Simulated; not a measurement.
## Worked example: CH7ClSi2 + SiCl3 → CH7Si2 + SiCl4

Species: CH7ClSi2 `[SiH3]C[SiH2]Cl`, singlet; SiCl3 `Cl[Si](Cl)Cl`, doublet; CH7Si2 `[SiH2]C[SiH3]`, doublet; SiCl4 (silicon tetrachloride) `Cl[Si](Cl)(Cl)Cl`, singlet. A radical takes Cl: the energy is the difference in strength between two Si–Cl bonds in different surroundings.

Shapes, held fixed at every level: PBE0-D4/def2-TZVP. Flexible molecules stand in one conformer, not always the lowest. Programs: an electronic-structure code. The zero-point and thermal change to 298 K, harmonic and unscaled (PBE0-D4/def2-TZVP), is -3.5 kJ/mol.

At CCSD(T)/CBS estimate; 1 Eh = 2625.50 kJ/mol:

```
 species   energy (Eh)
CH7ClSi2  -1080.257373
   SiCl3  -1668.511226
  CH7Si2   -620.363785
   SiCl4  -2128.399593
```

Question: Work out ΔH(298 K) of the reaction at this level.

Answer: 
1. Products less reactants: (-620.363785) + (-2128.399593) − [(-1080.257373) + (-1668.511226)] = 0.005221 Eh = +13.7 kJ/mol.
2. With the thermal change: +13.7 + (-3.5) = +10.2 kJ/mol.

Other levels give 0.0 (CCSD(T)/def2-SVP) to +17.0 kJ/mol (B2PLYP/def2-TZVPP). No measured value is set beside it here. Open shells run unrestricted. The CBS estimate extrapolates MP2 from def2-TZVPP and def2-QZVPP and adds CCSD(T) − MP2 in the triple-zeta set, cores frozen.

Run times: 24 of the runs behind this (inputs of 4 to 11 atoms) needed 1.7 s to 3.5 min of wall time each (median 11 s), on 2 to 4 threads of Intel Xeon Platinum 8581C (where recorded). Some hosts were shared with other jobs. The program was a development build.
